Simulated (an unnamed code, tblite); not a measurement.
Forces on [NiMe4]2- (C4H12Ni²⁻) at its PBE-D4/def2-SVPD geometry. Total charge -2; singlet.

The xTB rows come from tblite. A multiply charged anion in the gas phase is held together partly by the finite basis. At PBE-D4/def2-TZVPD, PBE0-D4/def2-TZVPD the highest occupied level of the charge -2 singlet lies above zero (up to 5.55 eV). The electron is either unbound and held by the finite basis, or the level is raised by self-interaction error.

GFN2-xTB (tblite), largest force 0.60 eV/Å:

```xyz
17
positions Å, forces eV/Å
Ni    0.000    0.000    0.000    0.001    0.000    0.002
C    -0.793   -0.216    1.827    0.008    0.006   -0.018
H    -1.911   -0.312    1.866    0.428   -0.003    0.422
H    -0.513    0.664    2.468   -0.314   -0.404    0.053
H    -0.363   -1.122    2.334   -0.385    0.332    0.110
C     1.837    0.015    0.799   -0.016   -0.004   -0.009
H     2.435   -0.845    0.391    0.072    0.351    0.367
H     1.883   -0.052    1.919    0.420    0.044   -0.426
H     2.386    0.948    0.499    0.095   -0.387    0.332
C     0.793    0.214   -1.827   -0.009    0.002    0.017
H     0.424    1.169   -2.291    0.350   -0.353   -0.126
H     0.448   -0.615   -2.502    0.350    0.381   -0.042
H     1.915    0.235   -1.873   -0.429    0.036   -0.418
C    -1.838   -0.013   -0.799    0.018   -0.004    0.008
H    -2.346   -0.988   -0.565   -0.109    0.407   -0.297
H    -1.887    0.128   -1.912   -0.419   -0.078    0.424
H    -2.471    0.790   -0.333   -0.060   -0.327   -0.401
```

PBE-D4/def2-TZVPD (unnamed code), largest force 0.26 eV/Å:

```
Ni 0.001 0.000 0.002
C -0.079 -0.029 0.248
H 0.198 0.021 -0.038
H -0.037 -0.173 -0.127
H -0.067 0.183 -0.099
C 0.250 0.006 0.080
H -0.118 0.171 0.062
H -0.041 0.009 -0.198
H -0.108 -0.185 0.040
C 0.079 0.027 -0.248
H 0.054 -0.188 0.091
H 0.049 0.165 0.132
H -0.199 -0.006 0.041
C -0.249 -0.004 -0.080
H 0.101 0.192 -0.029
H 0.040 -0.024 0.198
H 0.125 -0.164 -0.074
```

PBE0-D4/def2-TZVPD (unnamed code), largest force 0.47 eV/Å:

```
Ni 0.001 0.000 0.002
C -0.163 -0.049 0.432
H 0.436 0.040 -0.016
H -0.104 -0.376 -0.234
H -0.166 0.384 -0.175
C 0.435 0.005 0.164
H -0.216 0.367 0.159
H -0.020 0.024 -0.436
H -0.193 -0.394 0.110
C 0.162 0.051 -0.432
H 0.142 -0.401 0.158
H 0.129 0.356 0.246
H -0.437 -0.006 0.020
C -0.434 -0.007 -0.164
H 0.178 0.411 -0.086
H 0.020 -0.057 0.434
H 0.230 -0.347 -0.182
```

Wall time of the runs with 17 atoms in the input: PBE-D4/def2-TZVPD single point in the unnamed code, 3.9 s on 4 threads; PBE0-D4/def2-TZVPD single point in the unnamed code, 8 s on 4 threads. They ran on Intel Xeon 6975P-C. The times give a sense of scale, and aren't a controlled comparison. The hosts were shared, so the times are rough. The unnamed code was a development build.
